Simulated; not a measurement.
A set of 12 reactions (group exchange), with CCSD(T)/CBS values in kJ/mol:

```json
{"reaction": "`B[CH2][AlH2]` + `C=CC` → `C/C=[CH]/[AlH2]` + `BC`", "ΔE": "24.4"}
{"reaction": "`C[SiH2][B](C)[AlH2]` + `CC[SiH2]F` → `CC[SiH](F)[AlH2]` + `CB[SiH2]C`", "ΔE": "-10.8"}
{"reaction": "`[SiH3]C([SiH3])I` + `F[CH2][GeH3]` → `F[CH]([SiH3])[GeH3]` + `[SiH3]CI`", "ΔE": "20.5"}
{"reaction": "`BCSCF` + `CC(Cl)Br` → `BCC(Cl)Br` + `CSCF`", "ΔE": "2.3"}
{"reaction": "`C#C[Si](F)(F)F` + `CS[Si](F)(F)F` → `F[Si](F)(F)S[Si](F)(F)F` + `C#CC`", "ΔE": "-43.4"}
{"reaction": "`[NH2][AlH][BH]F` + `BN=C` → `C=N[BH][AlH][NH2]` + `BF`", "ΔE": "-27.5"}
{"reaction": "`BOC([SiH3])[SiH3]` + `BCl` → `[SiH3]C([SiH3])BCl` + `BO`", "ΔE": "-157.7"}
{"reaction": "`CS[BH][GeH3]` + BH₃ → `B[BH][GeH3]` + CH₃SH", "ΔE": "101.9"}
{"reaction": "`BN([SiH3])CC=C` + `C[SiH3]` → `C=CCC[SiH3]` + `BN[SiH3]`", "ΔE": "-16.3"}
{"reaction": "`F[CH]([SiH3])[GaH2]` + `CSS` → `[SH][GaH2]` + `CSC(F)[SiH3]`", "ΔE": "-120.0"}
{"reaction": "`FC#C[CH2][GeH3]` + CH₄ → `CCC#CF` + GeH₄", "ΔE": "34.8"}
{"reaction": "`C=N[SiH2]S` + `C[O][AlH][CH2]F` → `C[O][AlH][SiH2]S` + `C=NCF`", "ΔE": "33.3"}
```

Calculated with an electronic-structure code (gas phase, PBE0-D4/def2-TZVP geometries, no zero-point term in ΔE). CCSD(T)/CBS is the MP2 limit (def2-TZVPP, def2-QZVPP) plus CCSD(T) − MP2 in def2-TZVPP, frozen cores. This one scheme is used for every species. Functionals use def2-TZVPP. B3LYP here is the variant with VWN-RPA as its local correlation; programs differ in this. def2 core potentials past Kr. For Br, Ga, Ge, I outer-core shells are correlated without core-valence functions, which leaves a few kJ/mol of doubt a bond. Scalar relativity is left out up to krypton. One conformer a species, not always the lowest.

(1) Give the mean, mean absolute and largest difference (level minus CCSD(T)/CBS, kJ/mol) for: r2SCAN-D4, PBE0-D4, ωB97X-V, PBE, r2SCAN, PBE0, B3LYP, HF/def2-TZVPP, CCSD/def2-TZVPP, MP2/def2-QZVPP, SCS-MP2/def2-QZVPP, HF/CBS(def2), MP2/CBS(def2), CCSD/CBS(def2). (An estimate is asked.)

The largest T1 diagnostic in the set is 0.017, for `C=N[BH][AlH][NH2]` (customary mark 0.02).

CCSD(T)/CBS is a level of theory with its own doubt, and the functionals carry their triple-zeta basis error, so these figures describe this set and don't rank the functionals.

## Answers

(1) Computed: 
```
             level  mean  mean absolute  largest
         r2SCAN-D4  -3.4            3.7    -10.7
           PBE0-D4  -3.9            4.2    -16.7
           ωB97X-V  -1.7            4.1      8.1
               PBE  -3.6            6.1    -19.5
            r2SCAN  -3.4            3.6    -11.6
              PBE0  -4.1            4.5    -16.3
             B3LYP  -0.7            5.0     15.4
     HF/def2-TZVPP  -1.3            8.1     15.9
   CCSD/def2-TZVPP  -0.7            2.0     -4.0
    MP2/def2-QZVPP   0.6            4.5    -10.7
SCS-MP2/def2-QZVPP   1.4            2.4     10.0
      HF/CBS(def2)  -1.0            8.3     16.3
     MP2/CBS(def2)   0.7            4.6    -11.7
    CCSD/CBS(def2)  -0.3            1.6     -4.5
```

Wall-clock times of runs on species here (4 to 16 atoms): PBE0-D4/def2-TZVPP single point (48 runs), 0.25 to 8 s each on 2 to 4 threads, plus one NVIDIA H100 GPU for one of the runs; r2SCAN-D4/def2-TZVPP single point (48 runs), 0.6 to 13 s each on 2 to 4 threads, plus one NVIDIA H100 GPU for one of the runs; CCSD(T)/def2-QZVPP single point (9 runs), 4.6 to 43 s each on 2 to 4 threads, plus one NVIDIA H100 GPU for 2 of the runs; MP2/def2-QZVPP single point (37 runs), 3.3 to 58 s each on 2 to 4 threads, plus one NVIDIA H100 GPU for one of the runs; PBE0-D4/def2-TZVP vibrational analysis (35 runs), 1.7 s to 4.1 min each on 2 to 4 threads, plus one NVIDIA H100 GPU for 2 of the runs; CCSD(T)/def2-TZVPP single point (48 runs), 0.55 s to 18 min each on 2 to 4 threads, plus one NVIDIA H100 GPU for 2 of the runs. They ran on various AMD EPYC, Arm Neoverse and Intel Xeon processors (where recorded). Some hosts and some GPUs were shared, and the program was a development build.
